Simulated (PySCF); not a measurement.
An unknown is described by computed data only.

Formula: C7H15Al.

| Item | Value |
| --- | --- |
| UV, strongest line | among the 10 lowest singlet transitions: S7 at 6.56 eV (189 nm, f = 0.053) [TDDFT B3LYP/def2-SVPD] |
| NMR, other nuclei | isotropic shieldings of nuclei other than C and H, by class: 247 (1 Al) ppm [GIAO PBE0/pcSseg-1] |
| Triplet | lowest triplet excitation (Tamm–Dancoff): 3.89 eV [TDA B3LYP/def2-SVPD] |
| 13C NMR | chemical shifts (computed TMS as zero) by class: 38.9 (1 C), 37.6 (1 C), 34.6 (1 C), 30.2 (1 C), 28.9 (1 C), 16.9 (1 C), 13.5 (1 C) ppm [GIAO PBE0/pcSseg-1] |
| Valence photoelectron | vertical ionisation energy: 8.46 eV [ΔSCF B3LYP/def2-SVPD] |
| UV, first state | lowest singlet excitation: 4.13 eV (300 nm, f = 0.000) [TDDFT B3LYP/def2-SVPD] |
| Rotational structure | rotational constants A, B, C: 3.692, 0.831, 0.713 GHz [PBE0-D3(BJ)/def2-SVP] |
| 1H NMR | chemical shifts (computed TMS as zero) by class: 5.81 (1 H), 2.28 (1 H), 2.17 (1 H), 1.58 (1 H), 1.56 (1 H), 1.34 (1 H), 1.22 (1 H), 1.12 (1 H), 1.06 (1 H), 1.06 (3 H), 0.73 (1 H), -0.06 (1 H), -0.08 (1 H) ppm [GIAO PBE0/pcSseg-1] |
| Dipole | 0.18 D [B3LYP/def2-SVPD] |

Gas-phase values; electronic properties from PySCF, density fitting. Levels stand in brackets. Isolated species at its PBE0-D3(BJ)/def2-SVP geometry (one conformer only). NMR classes are plain means over equivalent atoms (diastereotopic ones count apart unless rotation or inversion swaps them), as if these changed places fast.

Task: Propose a structure and show how it fits.

Result: Numbering: `[CH3:1][CH2:2][CH2:3][C@@H:4]1[CH2:5][CH2:6][CH2:7][AlH:8]1`. 7 carbons fall into 7 classes; from least to most shielded: ring CH2 carbon [C5] (38.9 ppm), chain CH2 carbon [C3] (37.6 ppm), sp3 CH carbon [C4] (34.6 ppm), chain CH2 carbon [C2] (30.2 ppm), ring CH2 carbon [C6] (28.9 ppm), methyl carbon [C1] (16.9 ppm), ring CH2 carbon [C7] (13.5 ppm). Hydrogen classes from least to most shielded: 1 H on an aluminium bonded to 2 C and H, Al8 (5.81 ppm), 1 H on a ring CH2 carbon, C6 (2.28 ppm), 1 H on a ring CH2 carbon, C5 (2.17 ppm), 1 H on a chain CH2 carbon, C3 (1.58 ppm), 1 H on a chain CH2 carbon, C2 (1.56 ppm), 1 H on a chain CH2 carbon, C2 (1.34 ppm), 1 H on a ring CH2 carbon, C6 (1.22 ppm), 1 H on a chain CH2 carbon, C3 (1.12 ppm), 1 H on a ring CH2 carbon, C5 (1.06 ppm), 3 H on a methyl carbon, C1 (1.06 ppm), 1 H on a ring CH2 carbon, C7 (0.73 ppm), 1 H on an sp3 CH carbon, C4 (-0.06 ppm); 1 more class is left out. The other shieldings belong to: 247 ppm, aluminium bonded to 2 C and H [Al8]. S1 is mainly HOMO→LUMO (weight 0.99); the largest Löwdin shares of the orbital it empties are 0.30 on the sp3 CH carbon, 0.18 on the aluminium bonded to 2 C and H, 0.18 on a ring CH2 carbon and 0.07 on a chain CH2 carbon, of the orbital it fills 0.55 on the aluminium bonded to 2 C and H, 0.11 on the Al–H hydrogen, 0.09 on a ring CH2 carbon and 0.09 on the sp3 CH carbon. The optimised geometry has point group C1 and is an asymmetric top. Structure: `CCC[C@@H]1CC[CH2][AlH]1`. Computed isomers that give other values at the same levels: `CC[CH2][Al]1[CH2]CC[CH2]1` (rotational constant A: 3.324 GHz; this holds for the one conformer computed); `CC(C)[C@H]1CC[CH2][AlH]1` (13C chemical shifts (computed TMS as zero) by class: 41.4 (1 C), 36.4 (1 C), 32.9 (1 C), 29.3 (1 C), 29.2 (1 C), 25.1 (1 C), 13.4 (1 C) ppm); `CCC[C@H]1C[CH2][AlH][CH2]1` (rotational constant A: 4.095 GHz; this holds for the one conformer computed). The assignments are read from this structure; whether some other isomer fits the data as well wasn't checked. The mirror image fits equally.

Wall time of the runs with 23 atoms in the input: PBE0/pcSseg-1 NMR shielding (2 runs), 79 to 80 s each; PBE0-D3(BJ)/def2-SVP geometry optimisation (3 runs), 88 s to 4.6 min each; TDDFT B3LYP/def2-SVPD, 11 min. They ran on one thread of various Arm Neoverse and Intel Xeon processors. Each time covers all that its run computed. The hosts were shared, so the times are rough.
